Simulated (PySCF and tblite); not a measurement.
Results of a calculation; reference values are marked as such.
Stationary points of C₅H₁₀BNSi at GFN2-xTB, in Å:

Structure A

```
 1 N     2.531   -0.646   -0.830
 2 B     1.373   -0.249   -0.168
 3 C     0.537   -1.351    0.564
 4 C    -0.781   -1.524    0.518
 5 C    -1.708   -0.677   -0.287
 6 Si   -1.746    1.104    0.386
 7 C    -0.069    1.913    0.137
 8 C     1.089    1.291   -0.104
 9 H     2.821   -1.605   -0.915
10 H     3.144   -0.008   -1.310
11 H     1.103   -2.064    1.158
12 H    -1.251   -2.321    1.086
13 H    -2.708   -1.111   -0.291
14 H    -1.367   -0.640   -1.323
15 H    -2.113    1.099    1.811
16 H    -2.756    1.869   -0.367
17 H    -0.071    3.000    0.179
18 H     1.963    1.925   -0.255
```

Structure B

```
 1 N     2.635   -0.462    0.417
 2 B     1.396   -0.214   -0.165
 3 C     0.469   -1.433   -0.473
 4 C    -0.840   -1.608   -0.318
 5 C    -1.836   -0.710    0.345
 6 Si   -1.545    1.176    0.461
 7 C    -0.083    1.870   -0.483
 8 C     1.083    1.242   -0.642
 9 H     2.925   -1.370    0.739
10 H     3.313    0.256    0.608
11 H     0.996   -2.278   -0.912
12 H    -1.279   -2.550   -0.641
13 H    -1.971   -1.086    1.366
14 H    -2.800   -0.874   -0.144
15 H    -1.397    1.537    1.886
16 H    -2.761    1.841   -0.045
17 H    -0.192    2.886   -0.854
18 H     1.887    1.778   -1.146
```

Level: PBE/pcSseg-1 + D3(BJ), IEF-PCM dimethylsulfoxide on GFN2-xTB stationary points, with GFN2-xTB thermal terms.

Problem. Which structure is a saddle point, and along which motion?

Solution. B: one imaginary mode (96i cm⁻¹ at GFN2-xTB, mostly on C5, H13, H14), along the inversion of the 7-membered ring (2–3–4–5–6–7–8).

Problem. Give their symmetry and energies above the lowest.

Solution. A C1, 0.0 kcal/mol; B C1, 4.6 kcal/mol.

Run time: the run behind this (18 atoms in its input) needed 79 s of wall time on one thread of Intel Xeon Platinum 8488C, with a peak memory of 0.9 GiB. The host was shared with other jobs.
